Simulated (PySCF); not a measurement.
Compound: C5H7N3S.
Cartesian coordinates in Å at the GFN2-xTB level; atoms count from 1:
```xyz
16
C5H7N3S angstrom
C      3.3584   -0.6225    0.3425
S      2.5183    0.7969    1.1056
C      0.8964    0.5141    0.5617
N     -0.0292    1.4011    0.9536
C     -1.2484    1.1710    0.5328
C     -1.5348    0.0566   -0.2780
C     -2.9023   -0.2493   -0.7837
N     -0.5518   -0.7643   -0.6123
N      0.6612   -0.5463   -0.1993
H      2.9226   -1.5413    0.7200
H      3.2431   -0.5691   -0.7347
H      4.4031   -0.5453    0.6244
H     -2.0116    1.8755    0.8395
H     -3.5892   -0.3896    0.0499
H     -3.2718    0.5759   -1.3910
H     -2.8714   -1.1544   -1.3836
```

Method used: TDDFT wB97X-D/def2-SVPD, vertical, gas phase, core orbitals frozen in the response in PySCF.

Kohn–Sham orbitals with the atoms that hold most of them (Löwdin shares over 4%, at most four atoms; ? is withheld):

```tsv
orbital	ε (eV)	atoms
HOMO-3	-11.13	S2 27%, N9 23%, N4 18%, C3 10%
HOMO-2	-10.92	C3 16%, C5 15%, C6 14%, S2 14%
HOMO-1	-8.72	?
HOMO	-8.53	?
LUMO	-0.22	N8 22%, N4 22%, C5 21%, N9 16%
LUMO+1	0.64	C3 22%, C6 19%, N9 12%, S2 10%
LUMO+2	2.13	S2 50%, C5 8%, C7 7%, C1 7%
```

Task: Which atoms hold the HOMO, and with what shares?

Result: S2 (bonded to 2 C) 52%; N9 (bonded to C and N) 8%; C6 (bonded to 2 C and N) 8%; C3 (bonded to 2 N and S) 8%. By element: sulfur 52%, carbon 16% or more, nitrogen 8% or more.

Task: Give the leading atoms of the HOMO-1.

Result: N8 (bonded to C and N) 32%; N9 (bonded to C and N) 31%; N4 (bonded to 2 C) 13%; C6 (bonded to 2 C and N) 8%. By element: nitrogen 75%, carbon 8% or more.

Task: How does S1 compare with the orbital gap of 8.30 eV?

Result: S1 is at 3.19 eV (f = 0.0039), 5.11 eV below the gap, made of HOMO-1→LUMO (99%). Its leading pair isn't HOMO and LUMO; the energies of that pair differ by 8.49 eV. 

Task: One configuration dominates each of S1, S2, S3, S4 and S8. Which, and how do the shares of the two leading atoms of either orbital change from the occupied to the empty one?

Result: 
- S1 (3.19 eV, f 0.0039), HOMO-1→LUMO (99%): N8 32% → 22%, N9 31% → 16%, N4 13% → 22%
- S2 (4.21 eV, f 0.0000), HOMO-1→LUMO+1 (99%): N8 32% → at most 11%, N9 31% → 12%, C3 at most 8% → 22%, C6 8% → 19%
- S3 (4.27 eV, f 0.025), HOMO→LUMO (98%): S2 52% → at most 17%, N9 8% → 16%, N8 at most 8% → 22%, N4 at most 8% → 22%
- S4 (5.30 eV, f 0.392), HOMO→LUMO+1 (96%): S2 52% → 10%, N9 8% → 12%, C3 8% → 22%, C6 8% → 19%
- S8 (6.35 eV, f 0.090), HOMO-2→LUMO (89%): C3 16% → at most 17%, C5 15% → 21%, N8 at most 14% → 22%, N4 at most 14% → 22%

The run took about 2.1 min of CPU time (one thread, shared machine).

One conformer stands for the species.
